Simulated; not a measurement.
Reactions of `[SiH3]C=CCl`.

Computed with an electronic-structure code on PBE0-D4/def2-TZVP structures; ΔE is electronic, products minus reactants. CCSD(T)/CBS adds triple-zeta CCSD(T) − MP2 to the extrapolated MP2 energy (def2 sets, frozen cores). This one scheme is used for every species. Double bonds are as drawn, so ΔE can hold a change between cis and trans. def2 core potentials past Kr. For Ga, Sb, Te outer-core shells are correlated without core-valence functions, which leaves a few kJ/mol of doubt a bond. Scalar relativity is left out up to krypton. One conformer a species, not always the lowest.

Order these by ΔE at CCSD(T)/CBS, lowest first. (An estimate is asked.)
A. `[SiH3]/C=C/Cl` + `CB[SiH3]` → `CB([SiH3])[SiH3]` + `C=CCl`
B. `[SiH3]/C=C/Cl` + `CC=N` → `C/C=N\[SiH3]` + `C=CCl`
C. `[SiH3]/C=C/Cl` + `C=C[SiH3]` → `[SiH3]/C=C/[SiH3]` + `C=CCl`
D. `[SiH3]/C=C/Cl` + `[OH][SbH][OH]` → `O[SiH2]/C=C/Cl` + `[OH][SbH2]`
E. `[SiH3]/C=C/Cl` + `[OH][GaH][F]` → `[F][GaH][O][SiH3]` + `C=CCl`
F. `[SiH3]/C=C/Cl` + `OC(F)[TeH]` → `OC([SiH3])[TeH]` + `F/C=C/Cl`

E (-23.5 kcal/mol), D (-14.0 kcal/mol), B (-5.7 kcal/mol), C (+1.5 kcal/mol), A (+4.1 kcal/mol), F (+11.9 kcal/mol).

Largest T1 diagnostic: 0.015, for `[OH][SbH][OH]`.

Wall-clock times of runs on species here: PBE0-D4/def2-TZVP vibrational analysis (14 runs), 15 s to 2.7 min each. They ran on 2 to 4 threads of various AMD EPYC, Arm Neoverse and Intel Xeon processors (where recorded), plus one NVIDIA H100 GPU for 3 of the runs. Some shared hosts and GPUs; development build.
